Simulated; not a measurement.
Reaction (formal exchange of groups at the Si–Cl bond): `Cl[SiH2][SnH3]` + `O[SiH2]C(F)Cl` → `O[SiH2][SiH2][SnH3]` + `FC(Cl)Cl`

Computed with an electronic-structure code on PBE0-D4/def2-TZVP structures; ΔE is electronic, products minus reactants. CCSD(T)/CBS adds triple-zeta CCSD(T) − MP2 to the extrapolated MP2 energy (def2 sets, frozen cores). DFT in def2-TZVPP. B3LYP here is the variant with VWN-RPA as its local correlation; programs differ in this. def2 core potentials past Kr. For Sn outer-core shells are correlated without core-valence functions, which leaves a few kJ/mol of doubt a bond. Each species was taken in one conformer, which may not be the lowest.

`Cl[SiH2][SnH3]`:

Cartesian coordinates in Å:
```
Cl 1.944 1.178 -1.478
Si 0.615 -0.348 -1.068
Sn -0.694 0.218 1.062
H -0.282 -0.488 -2.243
H 1.400 -1.598 -0.915
H -1.546 1.680 0.851
H -1.813 -1.024 1.413
H 0.376 0.381 2.379
```

`O[SiH2]C(F)Cl`:

```xyz
9

O    -0.114    1.764    0.637
Si   -0.691    0.493   -0.221
C     0.348   -1.060    0.163
F    -0.049   -2.117   -0.607
Cl    2.054   -0.665   -0.208
H     0.802    2.008    0.491
H    -0.608    0.678   -1.691
H    -2.084    0.277    0.229
H     0.342   -1.378    1.208
```

`O[SiH2][SiH2][SnH3]`:

Cartesian coordinates in Å:
```
O 0.108 0.107 -2.364
Si -1.216 -0.206 -1.426
Si -0.532 -0.966 0.683
Sn 1.290 0.671 1.449
H 0.802 0.646 -1.978
H -2.011 -1.209 -2.177
H -2.051 1.014 -1.222
H 0.059 -2.331 0.614
H -1.645 -0.976 1.672
H 0.636 2.005 2.289
H 2.062 1.296 0.046
H 2.498 -0.051 2.412
```

`FC(Cl)Cl`:

Cartesian coordinates in Å:
```
F 0.628 -0.304 1.196
C 0.074 -0.095 -0.007
Cl -1.673 -0.262 0.116
Cl 0.531 1.499 -0.594
H 0.440 -0.838 -0.712
```

CCSD(T)/CBS gives +142.4 kJ/mol.

Q: Another level gave +128.6 kJ/mol. Which?
A. PBE/def2-TZVPP
B. ωB97M-V/def2-TZVPP
C. B3LYP-D4/def2-TZVPP
D. PBE0-D4/def2-TZVPP

A: D. PBE0-D4 128.6, ωB97M-V 146.7, B3LYP-D4 140.0, PBE 120.9 kJ/mol.

Largest T1 diagnostic among the species: 0.013.

From PBE to PBE0 (25 % exact exchange), in def2-TZVPP and without D4, ΔE moves by +9.2 kJ/mol. In def2-TZVPP, CCSD(T) changes the Hartree–Fock value by −25.6 kJ/mol (the triples alone add −4.7 kJ/mol) and MP2 changes it by −18.7 kJ/mol.

CCSD(T)/CBS has its own doubt, a few kJ/mol and more with outer-core shells, so smaller differences from it don't rank the levels.

Wall times of runs on species here (5 to 12 atoms): PBE0-D4/def2-TZVPP single point (4 runs), 1.8 to 3.8 s each; B3LYP-D4/def2-TZVPP single point (4 runs), 2.5 to 6.5 s each; B97M-V/def2-TZVPP single point (3 runs), 4.8 to 14 s each; PBE0-D4/def2-TZVP relaxation (4 runs), 17 to 28 s each; CCSD(T)/def2-TZVPP single point (4 runs), 13 s to 1.9 min each; PBE0-D4/def2-TZVP vibrational analysis (3 runs), 36 s to 2.3 min each. They ran on 2 to 4 threads of Arm Neoverse V1 or Intel Xeon 6975P-C (where recorded). Some hosts were shared with other jobs. The program was a development build.
